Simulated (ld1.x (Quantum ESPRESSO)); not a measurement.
## Logarithmic derivatives: hydrogen, PAW

- Element: H
- Generator: ld1.x (Quantum ESPRESSO) 7.5
- Type: PAW
- Functional: PBE
- Relativity: non-relativistic
- Frozen core: none
- Valence charge: 1
- Reference configuration: 1s1
- Partial waves: 1s (bound): rcut 0.60, rcutus 0.80 bohr; 1s channel at 4 Ry: rcut 0.60, rcutus 0.80 bohr; 2p channel at -0.05 Ry: rcut 0.75, rcutus 0.85 bohr; 2p channel at 1.15 Ry: rcut 0.75, rcutus 0.85 bohr
- Local potential: all-electron potential smoothed inside 0.60 bohr (lloc = -1)
- Core correction: none
- Augmentation charge: BESSEL, radius 0.60 bohr

The phase is arctan(r·u′/u) with u = r·R(r), unwrapped; energies in Ry, scanned from -2 to 5 Ry. A pole is an energy at which the radial function vanishes at the test radius. The pseudo phase is shifted by a multiple of π to meet the all-electron one at the reference energy, and phase errors are pseudo minus all-electron; the curves can meet again beyond the range given. Levels narrower than the energy grid can be missing from the lists of poles.

| channel | radius (bohr) | reference energy (Ry) | poles, all-electron | poles, pseudo | unbroken range about the reference energy with phases within 0.05 rad | phase error 1 Ry above the reference energy (rad) |
| --- | --- | --- | --- | --- | --- | --- |
| s | 0.94 | -0.48 | none | none | the whole range | +0.000 |
| p | 0.94 | -0.05 | none | none | the whole range | +0.000 |

The ghost test of this file was not conclusive. Its overlap operator is not positive definite in a basis up to 400 Ry (lowest eigenvalue p -7.22), so the file is unfit for use: the generalised eigenproblem breaks down once the basis is large enough, and its test numbers describe a broken file.

Phases in the s channel:

```json
{"E (Ry)": "-2.00", "all-electron": "0.639", "pseudo": "0.639"}
{"E (Ry)": "-1.52", "all-electron": "0.506", "pseudo": "0.506"}
{"E (Ry)": "-1.04", "all-electron": "0.336", "pseudo": "0.336"}
{"E (Ry)": "-0.56", "all-electron": "0.121", "pseudo": "0.121"}
{"E (Ry)": "-0.08", "all-electron": "-0.130", "pseudo": "-0.130"}
{"E (Ry)": "0.40", "all-electron": "-0.394", "pseudo": "-0.394"}
{"E (Ry)": "0.88", "all-electron": "-0.638", "pseudo": "-0.638"}
{"E (Ry)": "1.36", "all-electron": "-0.841", "pseudo": "-0.841"}
{"E (Ry)": "1.84", "all-electron": "-1.002", "pseudo": "-1.002"}
{"E (Ry)": "2.32", "all-electron": "-1.127", "pseudo": "-1.127"}
{"E (Ry)": "2.80", "all-electron": "-1.225", "pseudo": "-1.225"}
{"E (Ry)": "3.28", "all-electron": "-1.303", "pseudo": "-1.303"}
{"E (Ry)": "3.76", "all-electron": "-1.366", "pseudo": "-1.366"}
{"E (Ry)": "4.24", "all-electron": "-1.419", "pseudo": "-1.419"}
{"E (Ry)": "4.72", "all-electron": "-1.463", "pseudo": "-1.463"}
```

Timing: the calculation behind this needed 0.42 s of wall time on one thread (processor not recorded).
